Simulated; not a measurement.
Reaction (formal exchange of groups at a B–B bond): `BB[SiH2]O` + `CC[SiH2]C` → `BC[SiH2]CC` + `B[SiH2]O`

Computed with an electronic-structure code on PBE0-D4/def2-TZVP structures; ΔE is electronic, products minus reactants. CCSD(T)/CBS adds triple-zeta CCSD(T) − MP2 to the extrapolated MP2 energy (def2 sets, frozen cores). Functionals use def2-TZVPP. One conformer a species, not always the lowest. Close contacts that the SMILES don't draw, and that count in the energies: H···B 1.34 Å in `BB[SiH2]O`.

`BB[SiH2]O`:

```xyz
10

B    -1.098    0.412   -0.772
B    -0.966   -0.904   -0.148
Si    0.911    0.123    0.188
O     0.834    0.563    1.772
H    -1.149    1.434   -1.354
H    -0.934   -0.714   -1.479
H    -0.907   -2.003    0.273
H     1.471    1.214   -0.653
H     1.846   -1.023    0.091
H    -0.009    0.898    2.082
```

`CC[SiH2]C`:

Cartesian coordinates in Å:
```
C 0.666 -1.657 -0.334
C -0.500 -1.042 0.435
Si -0.929 0.705 -0.104
C 0.512 1.878 0.125
H 1.586 -1.081 -0.197
H 0.872 -2.679 -0.007
H 0.462 -1.691 -1.407
H -0.282 -1.026 1.509
H -1.397 -1.660 0.322
H -1.326 0.688 -1.543
H -2.100 1.193 0.681
H 0.822 1.915 1.173
H 0.242 2.891 -0.181
H 1.373 1.567 -0.472
```

`BC[SiH2]CC`:

```xyz
16

B    -0.019    0.443   -2.158
C    -1.178    0.466   -1.163
Si   -0.837   -0.919    0.096
C     0.807   -0.691    0.969
C     0.972    0.679    1.622
H    -0.050   -0.268   -3.122
H     0.979    1.077   -1.952
H    -1.255    1.371   -0.554
H    -2.155    0.202   -1.581
H    -1.946   -0.884    1.092
H    -0.874   -2.240   -0.590
H     0.899   -1.485    1.718
H     1.611   -0.865    0.245
H     0.944    1.480    0.879
H     1.925    0.759    2.151
H     0.177    0.875    2.347
```

`B[SiH2]O`:

Z-matrix (Å, degrees):
```
Si
O 1 1.655
B 1 2.005 2 116.3
H 1 1.500 2 111.2 3 -120.2
H 1 1.486 2 105.1 3 123.8
H 2 0.958 1 117.3 3 44.7
H 3 1.197 1 119.0 2 169.2
H 3 1.197 1 124.0 2 -13.6
```

| level | ΔE (kJ/mol) |
| --- | --- |
| r2SCAN-D4 | 28.8 |
| PBE | 41.1 |

Q: What does CCSD(T)/CBS give? (An estimate is asked.)

A: the program gave: +12.8 kJ/mol. The listed levels differ from it by 16.0, 28.3 kJ/mol.

Largest T1 diagnostic among the species: 0.012.

From PBE to PBE0 (25 % exact exchange), in def2-TZVPP and without D4, ΔE moves by −14.0 kJ/mol. In def2-TZVPP, CCSD(T) changes the Hartree–Fock value by +78.5 kJ/mol (the triples alone add +12.6 kJ/mol) and MP2 changes it by +87.8 kJ/mol.

CCSD(T)/CBS has its own doubt, a few kJ/mol and more with outer-core shells, so smaller differences from it don't rank the levels.

Wall times of runs on species here (8 to 16 atoms): PBE0-D4/def2-TZVPP single point (4 runs), 1.9 to 4.9 s each; r2SCAN-D4/def2-TZVPP single point (4 runs), 2.8 to 7.5 s each; PBE0-D4/def2-TZVP relaxation (4 runs), 13 to 67 s each; CCSD(T)/def2-TZVPP single point (4 runs), 22 s to 21 min each; PBE0-D4/def2-TZVP vibrational analysis (3 runs), 49 s to 1.9 min each. They ran on 2 to 4 threads of various Arm Neoverse and Intel Xeon processors. The hosts were shared, and the program was a development build.
